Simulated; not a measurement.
CH8BNSi. The species carries charge 0 and has multiplicity 1. The bonds changed during the relaxation, so this is another structure than the one it started from.

Cartesian coordinates in Å:
```
B 0.0561 -0.4977 1.6170
Si -0.3550 0.7015 0.1237
C 0.7491 1.0149 -1.3548
N -0.6172 -1.1397 0.2866
H -0.6766 -0.5189 2.5638
H 1.2046 -0.8224 1.7363
H -1.7143 1.2552 -0.1367
H 1.6818 0.4541 -1.2588
H 1.0114 2.0755 -1.4005
H 0.2668 0.7498 -2.2984
H -1.5574 -1.4964 0.3764
H -0.0493 -1.7758 -0.2546
```

Q: What are the harmonic wavenumbers in cm⁻¹ at PBE0-D4/def2-TZVP (finite differences of forces, unscaled)? (An estimate is asked.)

A: the program gave: 144, 164, 194, 429, 516, 583, 620, 648, 690, 739, 772, 820, 838, 844, 909, 959, 1044, 1144, 1273, 1448, 1450, 1582, 2192, 2542, 2631, 3047, 3128, 3138, 3557, 3654.

Q: Is this a minimum?

A: Yes, all 30 modes are real.

Q: Give the ideal-gas thermochemistry at 298.15 K and 1 bar (rigid rotor, harmonic oscillator; point group C1, symmetry number 1).

A: Zero-point energy 249.4 kJ/mol; H(298) − E = 268.5 kJ/mol; entropy 317.5 J/(mol·K), of which translation 162.4, rotation 105.0, vibration 50.2; G(298) − E = 173.8 kJ/mol.

Q: And at 400, 500, 600, 800 and 1000 K?

A: 
| T (K) | H − E (kJ/mol) | S (J/mol/K) | G − E (kJ/mol) |
| --- | --- | --- | --- |
| 400 | 280.6 | 352.4 | 139.7 |
| 500 | 294.9 | 384.1 | 102.8 |
| 600 | 311.0 | 413.4 | 62.9 |
| 800 | 347.4 | 465.6 | -25.1 |
| 1000 | 388.0 | 510.9 | -122.9 |

Wall times of runs on this molecule (12 atoms): PBE0-D4/def2-TZVP relaxation, 38 s; PBE0-D4/def2-TZVP vibrational analysis, 3.4 min. They ran on 2 threads of Arm Neoverse V1. The hosts were shared, and the program was a development build.
